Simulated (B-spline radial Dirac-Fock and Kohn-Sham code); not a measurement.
**Atomic SCF run for Bh⁶⁺**

ΔSCF core binding energies without Breit or QED terms, calculated with an atomic code on a B-spline grid. Keys: rel is the Hamiltonian (dirac, or spin-free x2c and nr, where L3 and M5 stand for the whole 2p and 3d shells), method is hf or an exchange,correlation pair (spin-unpolarised, also for the hole states), nuc the nuclear model, radius_factor scales its radius, rmax is the box in bohr, h the logarithmic mesh step, order the B-spline order, points the quadrature points per cell, c_factor scales the speed of light, and damp, ndamp, maxit and tol steer the iteration. The run stops when the commutator error falls below 10·tol·max(1, Z/10), or the numerical noise floor, and the energy has settled to about 1e-8 Ha; the virial ratio is −V/T.

Input (task.json):

```json
{"items": [{"Z": 107, "q": 6, "cfg": [[1, 0, 2], [2, 0, 2], [2, 1, 6], [3, 0, 2], [3, 1, 6], [3, 2, 10], [4, 0, 2], [4, 1, 6], [4, 2, 10], [4, 3, 14], [5, 0, 2], [5, 1, 6], [5, 2, 10], [5, 3, 14], [6, 0, 2], [6, 1, 6], [6, 2, 1]], "A": 270, "rrms": 5.9733, "do": "settings", "holes": ["K", "L3", "M5"],
  "settings": [{"rel": "dirac", "method": "hf", "nuc": "fermi", "radius_factor": 1.0, "rmax": 45.0, "h": 0.3, "order": 8, "points": 10, "c_factor": 1.0, "maxit": 99, "damp": 0.995, "ndamp": 100, "tol": 1e-08}]}]}
```

Command: `python xray2_run.py task.json out`

Ground-state iterations:

```
iter   energy (Ha)        error
   1   -41741.10879748  7.17e+00
   2   -41757.21019865  7.37e-01
   3   -41757.29487088  7.31e-01
   4   -41757.37834167  7.26e-01
   5   -41757.46062699  7.20e-01
   6   -41757.54174267  7.15e-01
   7   -41757.62170429  7.10e-01
   8   -41757.70052726  7.04e-01
   9   -41757.77822683  6.99e-01
  10   -41757.85481803  6.94e-01
  11   -41757.93031569  6.89e-01
  12   -41758.00473453  6.84e-01
  13   -41758.07808901  6.78e-01
  14   -41758.15039344  6.73e-01
  15   -41758.22166199  6.68e-01
  23   -41758.75615774  6.29e-01
  31   -41759.23195846  5.91e-01
  39   -41759.65518386  5.56e-01
  47   -41760.03136208  5.22e-01
  55   -41760.36548118  4.90e-01
  63   -41760.66203666  4.60e-01
  71   -41760.92507541  4.31e-01
  79   -41761.15823618  4.04e-01
  87   -41761.36478691  3.79e-01
  95   -41761.54765912  3.55e-01
  99   -41761.63104772  3.44e-01
```

The ground state had not converged after 99 iterations, with total energy -41761.63105 Ha, virial ratio 1.73518 and highest orbital energy -64.36 eV. ΔSCF binding energies: K (1s) 170255.9 eV, L3 (2p3/2) 24692.0 eV, M5 (3d5/2) 5587.2 eV (not all states converged, so these are not final).

**Question.** One setting is unsound. Which, and why?

**Answer.** damp is so close to 1 that the orbitals hardly move in each step. With the default settings (Dirac Hartree-Fock): The ground state converged in 10 iterations, with total energy -41762.93230 Ha, virial ratio 1.73568 and highest orbital energy -71.91 eV. ΔSCF binding energies: K (1s) 170190.9 eV, L3 (2p3/2) 24629.2 eV, M5 (3d5/2) 5528.5 eV.
